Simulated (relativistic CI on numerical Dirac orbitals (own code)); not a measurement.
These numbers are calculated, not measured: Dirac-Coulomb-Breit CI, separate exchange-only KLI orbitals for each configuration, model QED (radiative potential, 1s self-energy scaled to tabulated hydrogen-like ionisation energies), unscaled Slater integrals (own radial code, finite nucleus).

The strongest absorption lines from the ground level of an ion, among the configurations computed and to levels below about 4190 eV (vacuum wavelength in Å, gf): 3.0577 (0.65), 3.0885 (0.73), 3.1095 (1.4), 3.2112 (0.75), 3.3926 (0.77), 3.4040 (0.49), 15.023 (1.5), 15.745 (0.51).

Task: Which ion is it?
A. Cf72+
B. Rn60+
C. Cf74+
D. Rf78+

Result: A. Cf72+ has 26 electrons and the ground level 3s2 3p6 3d8 3F_4; the strongest line goes to 3s2 3p5 3d9 3D°_3. The pattern of lines fixes the number of electrons, and along that sequence the line energies rise steadily with the charge (about as its square where n changes within one kind of shell, about linearly where n is kept but much faster in heavy ions where fine structure, which grows about as Z⁴, sets the gap, and irregularly where shells cross), which fixes Z. Configurations outside the model, such as inner-shell arrays, can give stronger lines. At this charge energies of transitions that change n are usually good to better than 1 %, and those within a shell (Δn = 0) to a few per cent.

LS names give the leading component of a level, which can be under half, so a name can repeat, a term be missing and a line seem to break the LS rules.

Timing: the run behind this took 1.1 s of wall time on one thread (processor not recorded).
